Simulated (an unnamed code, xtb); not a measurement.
**ClGeH3Si2: which of two structures lies lower**

Structure X: a singlet given by its coordinates. Structure Y: a singlet given by its coordinates. Both are isolated molecules in the gas phase, relaxed with PBE0-D3(BJ)/def2-SVP.

X (Å):

```xyz
7

Cl   -3.5421    1.5679    0.6203
Ge   -1.6605    1.5244    2.5753
Si   -2.0000    1.0330   -0.8038
Si   -0.3598    0.9774    0.7896
H    -2.0510    2.1165   -1.8303
H    -2.5051   -0.2180   -1.4444
H     1.0625    0.6484    0.4874
```

Close contacts (Å): Cl1–Ge2 2.71, Cl1–Si3 2.17, Ge2–Si4 2.28, Si3–Si4 2.29, Si3–H5 1.49, Si3–H6 1.49, Si4–H7 1.49.

Y (Å):

```xyz
7

Cl   -3.9046    2.4044   -1.4220
Ge   -0.0291    0.7996   -1.1989
Si   -2.1004    1.7259   -0.6778
Si   -1.1200    0.8872    1.1483
H    -1.8106    0.2676   -1.3764
H    -1.5164   -0.3363    1.9087
H    -0.5276    1.9176    2.0497
```

Close contacts (Å): Cl1–Si3 2.07, Ge2–Si3 2.33, Ge2–Si4 2.59, Si3–Si4 2.24, Ge2–H5 1.87, Si3–H5 1.64, Si4–H6 1.49, Si4–H7 1.49.

Question: Estimate which is lower in electronic energy at CCSD(T)/def2-SVP + ΔMP2/def2-TZVPP, and by roughly how much.

Answer: Too close to call at this level: CCSD(T)/def2-SVP + ΔMP2/def2-TZVPP gives E(Y) − E(X) = +0.81 kcal/mol.

The same difference at several levels:

| level | geometry | E(Y) − E(X) (kcal/mol) | departure from the last row (kcal/mol) | job, with rough time for the two |
| --- | --- | --- | --- | --- |
| PBE0-D3(BJ)/def2-SVP | PBE0-D3(BJ)/def2-SVP | +0.37 | −0.45 | optimisation, 37 s |
| HF/def2-SVP | PBE0-D3(BJ)/def2-SVP | +8.73 | +7.92 | part of the CCSD(T) run |
| MP2/def2-SVP | PBE0-D3(BJ)/def2-SVP | +2.81 | +2.00 | part of the CCSD(T) run |
| CCSD(T)/def2-SVP | PBE0-D3(BJ)/def2-SVP | +4.84 | +4.03 | single point |
| CCSD(T)/def2-SVP + ΔMP2/def2-TZVPP | PBE0-D3(BJ)/def2-SVP | +0.81 |  | single point, 28 s |

The largest departure from CCSD(T)/def2-SVP + ΔMP2/def2-TZVPP is that of HF/def2-SVP, 7.92 kcal/mol. Levels run at GFN2-xTB geometries aren't shown. The last row adds to CCSD(T) the change of the MP2 difference between the two basis sets, here −4.03 kcal/mol, a large step that makes the value less sure.

With harmonic frequencies from PBE0-D3(BJ)/def2-SVP (ideal gas, rigid rotor, one conformer each, 1000 K, 1 atm): on the last row, ΔE + ΔZPE = +0.58 kcal/mol. A mode under 50 cm⁻¹ makes harmonic enthalpies and free energies unreliable, so none is given.

The correlated steps freeze 24 core orbitals; the filled d shell of Ge is correlated, in a basis made for valence electrons. Programs: unnamed code; the last row on 1 thread of Intel(R) Xeon(R) 6975P-C (Granite Rapids) on a shared host.

Run times: 12 timed runs behind this (inputs of 7 atoms), on one thread of Intel Xeon 6975P-C (Granite Rapids). The machines were shared with other jobs. The unnamed code was a development build.
